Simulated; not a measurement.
Values are calculated unless marked as measured or tabulated.
Correlation energies from several functionals, in hartree. Species: Pb4+ [Xe] 4f14 5d10; Rb26+ [Ne] 3s1; Rg [Rn] 5f14 6d10 7s1; Mg11+ 1s1; Se+ [Ar] 3d10 4s2 4p3. Level of theory: non-relativistic Kohn-Sham, r2SCAN, spin-polarised, spherical densities, point nucleus; meta-GGA in the generalised Kohn-Sham scheme (a radial shooting solver on a logarithmic mesh with Libxc functionals). Every spin shell is full or empty, so the densities are truly spherical. Functionals are evaluated on that one density, not self-consistently.

functional     Pb4+     Rb26+       Rg       Mg11+      Se+
PW92        -8.3694   -1.2665  -12.087   -0.052390  -2.9858
VWN5        -8.4035   -1.2713  -12.133   -0.052310  -3.0002
PZ          -8.3766   -1.2683  -12.104   -0.052880  -2.9799
Wigner      -4.2575  -0.57154  -6.0202           0  -1.6820
Chachiyo    -8.2812   -1.2554  -11.968   -0.051983  -2.9404
PBE         -4.9309  -0.45390  -7.3524  -0.0061482  -1.5876
LYP         -4.3243  -0.54118  -6.1978           0  -1.5824
P86         -5.5293  -0.66857  -8.2142  -0.0092118  -1.8053
SCAN        -4.9268  -0.45854  -7.3974           0  -1.5928
r2SCAN      -4.9410  -0.46361  -7.3959           0  -1.6046
B95         -6.1390  -0.68211  -9.1883           0  -1.9040
Tao-Mo      -4.8234  -0.41746  -7.2239           0  -1.5157

Time and hardware: 5 timed runs behind this took 0.03 to 0.27 s of wall time each (median 0.12 s), on one thread (processor not recorded).
